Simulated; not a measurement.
Reactions of `[SiH3][SiH2][BH][GeH3]`.

Gas-phase electronic energies from the program, PBE0-D4/def2-TZVP geometries. CCSD(T)/CBS is the MP2 limit (def2-TZVPP, def2-QZVPP) plus CCSD(T) − MP2 in def2-TZVPP, frozen cores. This one scheme is used for every species. Functionals use def2-TZVPP. For Ge outer-core shells are correlated without core-valence functions, which leaves a few kJ/mol of doubt a bond. Scalar relativity is left out up to krypton. Each species was taken in one conformer, which may not be the lowest.

| reaction | CCSD(T)/CBS(def2) (eV) |
| --- | --- |
| `[SiH3][SiH2][BH][GeH3]` + `CN[SiH3]` → trisilane + `CN[BH][GeH3]` | -1.32 |
| `[SiH3][SiH2][BH][GeH3]` + CH₃NH₂ → `C[NH][GeH3]` + `B[SiH2][SiH3]` | 0.07 |
| `[SiH3][SiH2][BH][GeH3]` + H₂S → `[SiH3][SiH2]BS` + GeH₄ | ? |
| `[SiH3][SiH2][BH][GeH3]` + `N[SiH](O)F` → `O[SiH](F)[NH][GeH3]` + `B[SiH2][SiH3]` | -0.03 |
| `[SiH3][SiH2][BH][GeH3]` + `BOC` → `BO[CH2][GeH3]` + `B[SiH2][SiH3]` | ? |
| `[SiH3][SiH2][BH][GeH3]` + `OCOB[SiH3]` → `[SiH3]BOC[SiH3]` + `O[SiH2][BH][GeH3]` | -1.07 |
| `[SiH3][SiH2][BH][GeH3]` + ethane → `CC[BH][GeH3]` + disilane | -0.04 |

Fill in the missing values. (Estimate.)

The program gave: `[SiH3][SiH2][BH][GeH3]` + H₂S → `[SiH3][SiH2]BS` + GeH₄: -1.09 eV; `[SiH3][SiH2][BH][GeH3]` + `BOC` → `BO[CH2][GeH3]` + `B[SiH2][SiH3]`: +0.32 eV.

Largest T1 diagnostic: 0.016, for `[SiH3][SiH2]BS`.

Wall times of runs on species here (3 to 14 atoms): PBE0-D4/def2-TZVPP single point (20 runs), 0.25 to 6 s each on 2 to 4 threads; PBE0-D4/def2-TZVP vibrational analysis (14 runs), 2.9 s to 2.8 min each on 2 to 4 threads, plus one NVIDIA H100 GPU for one of the runs. They ran on various AMD EPYC, Arm Neoverse and Intel Xeon processors (where recorded). Some hosts and some GPUs were shared, and the program was a development build.
